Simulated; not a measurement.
The multiplicity was assumed; other spin states weren't computed.

B3LYP has the VWN-RPA correlation part, as in Gaussian. 

# CpFe(C6H6) (charge 0, multiplicity 2)

Method: B3LYP-D3(BJ)/def2-TZVP // r2SCAN-D4/def2-SVP.

```yaml
highest_occupied_spin_orbital: -3.75 eV
dipole_moment: 1.33 D
charge on the central atom (Mulliken): 0.43 e
total_energy: -1689.7264 Ha
cost: around 12 core-minutes (rough)
```

```xyz
23

Fe    -0.0004     0.0027     0.0204
C      1.1929     0.0284     1.7885
H      2.2844     0.0257     1.7928
C      0.3614     1.1759     1.8369
H      0.6886     2.2157     1.8360
C     -0.9865     0.7111     1.7468
H     -1.8773     1.3421     1.7273
C     -0.9879    -0.7281     1.8195
H     -1.8704    -1.3686     1.8159
C      0.3565    -1.1497     1.8180
H      0.7128    -2.1808     1.8259
C      1.4183    -0.0236    -1.4955
H      2.5075    -0.0528    -1.4015
C      0.7492     1.2249    -1.5744
H      1.3143     2.1603    -1.5535
C     -0.6644     1.2362    -1.5309
H     -1.2032     2.1855    -1.4625
C     -1.3984     0.0099    -1.5164
H     -2.4887     0.0395    -1.4345
C     -0.7286    -1.2385    -1.5732
H     -1.2952    -2.1731    -1.5486
C      0.6843    -1.2507    -1.5093
H      1.2220    -2.1995    -1.4282
```
Charge 0, spin multiplicity 2.
